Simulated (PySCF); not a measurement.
Start geometry of `CC(C)(C)[SiH3]` from GFN2-xTB (Å):
```
atom  x, y, z in Å
C1    -0.3815   -0.7880    1.2967
C2    -0.0884   -0.0310    0.0009
C3    -0.2877   -0.9812   -1.1809
C4    -1.0765    1.1303   -0.1193
Si5    1.7106    0.6323    0.0024
H6    -1.4054   -1.1643    1.2968
H7    -0.2599   -0.1368    2.1604
H8     0.2902   -1.6364    1.4120
H9    -0.0972   -0.4744   -2.1247
H10   -1.3093   -1.3615   -1.2014
H11    0.3886   -1.8311   -1.1108
H12   -2.1017    0.7593   -0.1297
H13   -0.9729    1.8149    0.7207
H14   -0.9131    1.6902   -1.0381
H15    1.9128    1.5049    1.1609
H16    2.6461   -0.4932    0.0658
H17    1.9313    1.3900   -1.2314
```

Task: What comes out of this run: PBE0-D3(BJ)/def2-SVP geometry optimisation, gas phase (PySCF 2.14.0)?

Result: 
```
atom  x, y, z in Å
C1    -0.3655   -0.7941    1.3064
C2    -0.1074   -0.0379    0.0005
C3    -0.2878   -0.9811   -1.1925
C4    -1.0744    1.1435   -0.1188
Si5    1.6797    0.6209    0.0017
H6    -1.3982   -1.1858    1.3244
H7    -0.2443   -0.1445    2.1882
H8     0.3142   -1.6533    1.4255
H9    -0.1044   -0.4709   -2.1519
H10   -1.3206   -1.3720   -1.2193
H11    0.3910   -1.8473   -1.1370
H12   -2.1190    0.7844   -0.1257
H13   -0.9733    1.8451    0.7249
H14   -0.9155    1.7116   -1.0496
H15    1.9070    1.5203    1.1771
H16    2.6556   -0.5124    0.0759
H17    1.9489    1.3975   -1.2499
```

The energy falls by 7.5 kJ/mol over 4 energy and gradient evaluations, the largest force component goes from 0.0186 to 2.3e-04 Eh/bohr, and the atoms move by 0.026 Å rms after alignment. Among the bonds, Si5–H15, Si5–H16 and Si5–H17 change most and about equally (+0.032 to +0.033 Å). Bonds longer at the end by more than 0.005 Å: 12 of 16; shorter: 1. Rotational constants go from 4410, 2796, 2790 to 4322, 2820, 2819 MHz. The orientation of the end geometry is arbitrary; only internal coordinates are fixed.

The run used 134 basis functions and 23 SCF cycles in all.

Whether it is a minimum is left open (no frequencies).

The PBE0-D3(BJ)/def2-SVP geometry optimisation behind this (17 atoms in its input) took 37 s of wall time on one thread (processor not recorded).
